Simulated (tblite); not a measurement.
C4H10O2SSi2.
Z-matrix (Å and degrees, GFN2-xTB geometry), rows numbered from 1:
```
C 
O   1  1.3977
Si  2  1.6245  1  127.34
C   3  1.9009  2  102.40  1  -179.57
C   4  1.4947  3  112.34  2    49.63
C   5  1.2951  4  129.93  3    62.74
O   6  1.1689  5  175.36  4   176.45
S   5  1.7979  4  120.62  3  -116.98
Si  8  2.1573  5  100.89  4    82.49
H   1  1.0921  2  110.76  3    61.36
H   1  1.0904  2  108.02  3  -178.86
H   1  1.0921  2  110.73  3   -59.16
H   3  1.4660  2  111.31  1    61.48
H   3  1.4661  2  110.83  1   -60.61
H   4  1.0888  3  111.07  2   -71.05
H   4  1.0908  3  108.95  2   171.65
H   9  1.4558  8  101.59  5   168.79
H   9  1.4541  8  107.36  5    50.47
H   9  1.4552  8  109.19  5   -73.50
```

Computed values, GFN2-xTB/tblite, gas phase, harmonic and unscaled. Against measured fundamentals such values can be off by several per cent, at times by over 20. Modes of hydrogen on silicon can be 10 to 20 % off. One conformer, not necessarily the lowest.

Harmonic wavenumbers (cm⁻¹): 25.6, 40.7, 51.3, 75.6, 92.3, 110.2, 121.9, 132.3, 178.7, 215.6, 256.6, 272.3, 344.3, 380.6, 482.9, 495.4, 529.2, 536.9, 561.1, 597.4, 635.0, 700.0, 748.6, 753.3, 758.8, 765.9, 783.3, 808.6, 823.9, 983.3, 1131.4, 1133.2, 1152.0, 1154.0, 1237.2, 1388.9, 1416.6, 1459.8, 1481.4, 1486.3, 2221.2, 2246.4, 2257.8, 2330.4, 2339.4, 2343.1, 2957.7, 2969.7, 2970.7, 2994.3, 3007.4.

A = 1101, B = 782.2, C = 594.7 MHz; mass 177.994 u (most abundant isotopes); point group C1, symmetry number 1.

**Question.** Zero-point energy?

**Answer.** Half the sum of the wavenumbers: 27470 cm⁻¹ = 78.54 kcal/mol.

**Question.** Give the ideal-gas entropy at 298.15 K and 1 bar in the rigid-rotor, harmonic-oscillator model (classical rotation).

**Answer.** Translation 41.46, rotation 30.82, vibration 49.05: S = 121.3 cal/(mol K).

**Question.** And Cp and H(298.15 K) − H(0)?

**Answer.** Cp = 49.57 cal/(mol K), of which vibrations give 41.62 (their classical limit is 51 R = 101.3); H(298.15 K) − H(0) = 9.39 kcal/mol without the zero-point energy, 7.02 from vibrations.

**Question.** What must be added to the electronic energy to get the Gibbs energy at 298.15 K and 1 bar?

**Answer.** ZPE + [H(298.15 K) − H(0)] − T·S = 78.54 + 9.39 − 36.18 = 51.75 kcal/mol.

**Question.** Which modes carry the vibrational entropy at 298.15 K?

**Answer.** 25.6 cm⁻¹: 6.14; 40.7 cm⁻¹: 5.22; 51.3 cm⁻¹: 4.77; 75.6 cm⁻¹: 4.00; 92.3 cm⁻¹: 3.61; 110.2 cm⁻¹: 3.27 cal/(mol K); the other 45 give 22.04 together.

**Question.** How do the functions run with temperature in this model?

**Answer.** 
```
T (K)  S (cal/(mol K))  Cp (cal/(mol K))  H − H(0) (kcal/mol)  G − H(0) (kcal/mol)  ln q(vib)
  150             93.6              32.6                 3.26               -10.78       6.53
  250            113.1              44.4                 7.12               -21.14      10.89
  400            137.2              58.8                14.93               -39.97      16.74
  600            163.8              71.9                28.09               -70.16      23.67
  900            195.5              84.5                51.72              -124.25      32.68
```

q(vib) and H(0) count from the zero-point level.

Hindered rotation and anharmonicity are outside this model. Other conformers, if any are populated, would add a mixing term that is left out. The structure is chiral; the term R ln 2 for an equal mix with its mirror image is left out.

Hardware: one thread of an Arm Neoverse N1, shared host with 64 logical CPUs at a one-minute load of 60. Cost: 1.8 s. This covers the Hessian and the dipole derivatives.
